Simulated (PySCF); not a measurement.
## Deuteron quadrupole couplings in `CC(C)CPP(C)C`

Compound: C₆H₁₆P₂.
Structure used (GFN2-xTB), in Å, numbered top down from 1:
```xyz
24
C6H16P2 angstrom
C     -2.552   -0.768   -1.212
C     -2.082   -0.294    0.159
C     -3.088    0.684    0.762
C     -0.708    0.370    0.067
P      0.628   -0.794   -0.519
P      2.297    0.165    0.516
C      3.592   -1.086    0.077
C      2.708    1.434   -0.774
H     -1.835   -1.469   -1.635
H     -2.650    0.076   -1.891
H     -3.518   -1.264   -1.135
H     -2.003   -1.164    0.821
H     -4.066    0.216    0.850
H     -3.185    1.566    0.132
H     -2.771    1.003    1.753
H     -0.751    1.203   -0.643
H     -0.418    0.774    1.043
H      0.459   -1.721    0.519
H      3.415   -1.997    0.646
H      4.568   -0.689    0.350
H      3.575   -1.315   -0.988
H      1.952    2.218   -0.759
H      2.751    0.989   -1.767
H      3.671    1.881   -0.531
```

Level: PBE0/pcSseg-1 (PySCF, non-relativistic); Q(2H) = 0.00286 b; rigid geometry, the same for H and D, with no vibrational averaging.

Question: Rank these positions by the coupling χzz of a deuteron there, largest first.
A. H18 (P–H hydrogen)
B. H9 (methyl hydrogen)
C. H12 (methine hydrogen)
D. H19 (methyl hydrogen)
E. H16 (methylene hydrogen)

Answer: D (212 kHz), B (208 kHz), E (202 kHz), C (196 kHz), A (131 kHz).

Question: What are Vzz, η and χzz (234.96 MHz × Q × Vzz) at all hydrogens?

Answer: 
```csv
atom,bonded to,bond length (Å),Vzz (au),η,χzz (kHz)
H9,C1,1.089,0.3097,0.03,208
H10,C1,1.088,0.3148,0.02,212
H11,C1,1.088,0.3160,0.02,212
H12,C2,1.097,0.2923,0.01,196
H13,C3,1.088,0.3162,0.02,212
H14,C3,1.088,0.3139,0.02,211
H15,C3,1.088,0.3150,0.02,212
H16,C4,1.095,0.3010,0.03,202
H17,C4,1.094,0.2980,0.03,200
H18,P5,1.402,0.1947,0.09,131
H19,C7,1.089,0.3162,0.01,212
H20,C7,1.089,0.3163,0.01,213
H21,C7,1.089,0.3130,0.00,210
H22,C8,1.089,0.3164,0.01,213
H23,C8,1.089,0.3124,0.00,210
H24,C8,1.089,0.3169,0.01,213
```

Question: Average by the element that carries the hydrogen.

Answer: on C: 209 kHz over 15 positions, mean bond length 1.090 Å; on P: 131 kHz over 1 position, mean bond length 1.402 Å.

Question: How does χzz go with the bond length over the 15 C–H bonds?

Answer: A straight-line fit has a slope of -16.5 kHz for each 0.01 Å, with a correlation coefficient of -0.96, over lengths from 1.088 to 1.097 Å. The longer bonds have the smaller couplings here.

Question: A static deuteron (I = 1) shows a doublet split by (3/2)χ, (3/4)χ(1 + η) and (3/4)χ(1 − η) with the field along z, y and x of the gradient. What are these for H15?

Answer: With |χ| = 211.7 kHz and η = 0.019: 317, 162 and 156 kHz, to first order and without motion.

Geometry: GFN2-xTB, one conformer, isolated molecule. GFN2-xTB bond lengths can be off by several hundredths of an ångström, more for odd bonds, and the gradients follow them. A larger basis could move these couplings by a tenth or more.

Run time: the PBE0/pcSseg-1 NMR shielding run behind this (24 atoms in its input) took 53 s of wall time on one thread (processor not recorded).
